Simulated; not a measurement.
Clusters of 6 atoms, binary: gap (eV) at several levels, gas phase, relaxed structures. Clusters are the lowest isomers that short searches found in that spin, judged at the geometry's level. Core potentials for Nb, Sb, Sn, Te in the def2 sets, no spin–orbit coupling. HOMO and LUMO are taken over both spins. A dash marks a value that wasn't run or was left out as unsound. The structures are stationary points that may keep the symmetry of their start. Remarks come from the PBE and PBE0 runs and from stability tests at other levels; not every state was tested. HOMO above LUMO (over both spins in singlets and doublets, within one spin in higher multiplets; at PBE or PBE0), or a gap under 0.15 eV within one spin, warns that the state may not be the lowest or that an electron is smeared out.

| species | state | geometry | PBE-D4/def2-SVP | PBE-D4/def2-TZVP | PBE-D4/def2-TZVPD | PBE0-D4/def2-SVP | PBE0-D4/def2-TZVP | PBE0-D4/def2-TZVPD | remarks |
| --- | --- | --- | --- | --- | --- | --- | --- | --- | --- |
| Li2Si4 | singlet | B3LYP-D4/def2-SVP | 1.69 | 1.63 | 1.63 | 3.07 | 3.00 | 2.99 | restricted SCF unstable in HF |
| Nb3Si3 | doublet | PBE-D4/def2-SVP | 0.47 | 0.48 | 0.48 | 2.04 | 2.06 | 2.06 | spin-contaminated (⟨S²⟩ up to 0.83) |
| Si2C4⁺ | doublet | PBE-D4/def2-SVP | 0.13 | 0.15 | – | 1.50 | 1.53 | – | gap within one spin near zero |
| Sb5As⁺ | doublet | PBE-D4/def2-SVP | 0.74 | 0.75 | – | 2.27 | 2.25 | – | spin-contaminated (⟨S²⟩ up to 0.85) |
| SnGe5 | singlet | r2SCAN-D4/def2-SVP | 2.01 | 2.00 | 2.00 | 3.40 | 3.39 | 3.39 | restricted SCF unstable in HF |
| Ge2C4 | singlet | r2SCAN-D4/def2-SVP | 2.55 | 2.56 | 2.56 | 4.34 | 4.35 | 4.34 | restricted SCF unstable in HF |

Problem. Estimate the rows for Ge3Te3 (singlet, r2SCAN-D4/def2-SVP geometry); As3S3 (doublet, PBE0-D4/def2-SVP geometry); BC5 (doublet, PBE-D4/def2-SVP geometry).

Solution. 
```csv
species,state,geometry,PBE-D4/def2-SVP,PBE-D4/def2-TZVP,PBE-D4/def2-TZVPD,PBE0-D4/def2-SVP,PBE0-D4/def2-TZVP,PBE0-D4/def2-TZVPD
Ge3Te3,singlet,r2SCAN-D4/def2-SVP,1.98,1.97,1.96,3.26,3.25,3.24
As3S3,doublet,PBE0-D4/def2-SVP,0.75,0.75,0.74,2.61,2.59,2.57
BC5,doublet,PBE-D4/def2-SVP,0.63,0.73,0.73,2.74,2.85,2.86
```

Over the 7 species that have every level, the mean is 1.44 at PBE-D4/def2-SVP, 1.45 at PBE-D4/def2-TZVP, 1.44 at PBE-D4/def2-TZVPD, 3.06 at PBE0-D4/def2-SVP, 3.07 at PBE0-D4/def2-TZVP, 3.06 at PBE0-D4/def2-TZVPD. Orbital gaps grow with the share of exact exchange and aren't one observable across functionals.

Run times: 97 timed runs behind this (inputs of 6 atoms) took 0.65 s to 2.4 min of wall time each (median 10 s), on 4 to 6 threads of various Arm Neoverse and Intel Xeon processors. Of these: PBE-D4/def2-SVP single point (14 runs), 0.65 to 22 s each on 4 to 6 threads; PBE-D4/def2-TZVPD single point (11 runs), 1.1 to 16 s each on 4 threads; PBE0-D4/def2-TZVPD single point (12 runs), 1.5 to 66 s each on 4 threads; r2SCAN-D4/def2-SVP relaxation (3 runs), 14 to 66 s each on 4 threads; B3LYP-D4/def2-SVP relaxation, 27 s on 4 threads; PBE-D4/def2-SVP relaxation (4 runs), 6.5 s to 2.4 min each on 4 to 6 threads. This isn't a like-for-like benchmark. The hosts were shared, so the times are rough. The program was a development build.
